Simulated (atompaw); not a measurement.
## Pseudopotential generation for Mn (Z = 25): PAW (atompaw), LDA (PW92), scalar-relativistic.

The input file (atompaw 4.2.0.5):

```
Mn 25
LDA-PW scalarrelativistic loggrid 1500 logderivrange -9 5 351
4 4 3 0 0 0
4 0 1
4 1 0
3 2 5
0 0 0
c
c
v
v
c
v
v
v
2
1.40 1.30 1.00 1.20
n
n
y
-0.75
n
bloechl gaussian
3 0.5 troulliermartins
PWSCFOUT
UPFDX 0.0125d0 UPFXMIN -7.d0 UPFZMESH 25.d0
END
```

Command:

```bash
atompaw < Mn.input > Mn.log
```

Resulting log (summary file):

```
Completed calculations for Mn (AE)

 Exchange-correlation type: LDA, Perdew-Wang correlation

 Radial integration grid is logarithmic
 r0 =   3.3078265E-04 h =   8.2695663E-03   n =      1500 rmax =   8.0000000E+01

 Scalar relativistic calculation

 AEatom converged in  29 iterations
   nz     =  25.00
   delta  =       4.725215498772E-16

 All Electron Orbital energies:
  n  l      occupancy      energy
  1  0      2.0000000E+00 -4.7208005E+02
  2  0      2.0000000E+00 -5.5152715E+01
  3  0      2.0000000E+00 -6.8875761E+00
  4  0      1.0000000E+00 -8.9399873E-01
  2  1      6.0000000E+00 -4.6889889E+01
  3  1      6.0000000E+00 -4.6157822E+00
  4  1      0.0000000E+00 -5.4310238E-01
  3  2      5.0000000E+00 -1.1182631E+00

 Total energy
   Total                    :    -2311.64777576640199

 ---
 Completed calculations for Mn (SC)

 Exchange-correlation type: LDA, Perdew-Wang correlation

 Radial integration grid is logarithmic
 r0 =   3.3078265E-04 h =   8.2695663E-03   n =      1500 rmax =   8.0000000E+01

 Scalar relativistic calculation

 SCatom converged in   4 iterations
   nz     =  25.00
   delta  =       1.201820046377E-16

 Valence Electron Orbital energies:
  n  l      occupancy      energy
   3  0      2.0000000E+00 -6.8875761E+00
   4  0      1.0000000E+00 -8.9399873E-01
   3  1      6.0000000E+00 -4.6157822E+00
   4  1      0.0000000E+00 -5.4310238E-01
   3  2      5.0000000E+00 -1.1182631E+00

 Total energy
   Total                    :    -2311.64777576664756
   Valence                  :     -280.82150743260564

 PAW parameters:
       lmax =            2
         rc =    1.4021082283324733
        irc =         1011
   rc_shape =    1.3015197973007313
    rc_vloc =    1.0071271113432880
    rc_core =    1.2081459633945648
   Vloc: Norm-conserving Troullier-Martins with l= 3;e=   5.0000E-01
   Projector type: Bloechl + Gram-Schmidt ortho.
   Gaussian compensation charge shape with gausstol =   1.0000E-04

 Number of basis functions     6
 No.   n  nodes  l      Energy         Cp coeff         Occ
  1    3    2    0   -0.6887576E+01 -0.2614470E+02  0.2000000E+01
  2    4    3    0   -0.8939987E+00 -0.3249816E+02  0.1000000E+01
  3    3    1    1   -0.4615782E+01 -0.1212528E+02  0.6000000E+01
  4    4    2    1   -0.5431024E+00 -0.1493340E+02  0.0000000E+00
  5    3    0    2   -0.1118263E+01  0.3992753E+01  0.5000000E+01
  6  999    1    2   -0.7500000E+00  0.6493976E+02  0.0000000E+00

 Eigenvalues of overlap operator (in the basis of projectors):
    1        1.45491648E-03
    2        1.31331650E-01
    3        5.63556021E-01
    4        2.28914423E+00
    5        4.18022148E+00
    6        9.08013470E+00

 Orbital leakage outside PAW augmentation regions
   orb  is_core?  %out_of_sphere
   1 0    T           0.00
   2 0    T           0.00
   3 0    F           6.08
   4 0    F          94.72
   2 1    T           0.00
   3 1    F           9.90
   4 1    F          96.94
   3 2    F          29.14

 Summary of PAW energies
   Total valence energy     :   -280.82253568574686
   Smooth energy            :    197.72010210156839
   One center               :   -478.54263778731524
   Smooth kinetic           :    149.26883255030896
   Vloc energy              :    -32.37698620783625
   Smooth exch-corr         :    -38.15713508338318
   One-center xc            :    -60.91033522090569

  Detected negative values for pseudo core + nhat
    which may cause trouble
  Please try reducing rc_core and or adjusting compensation charge shape
```

The run took about 3.4 s on one core of a shared server CPU.
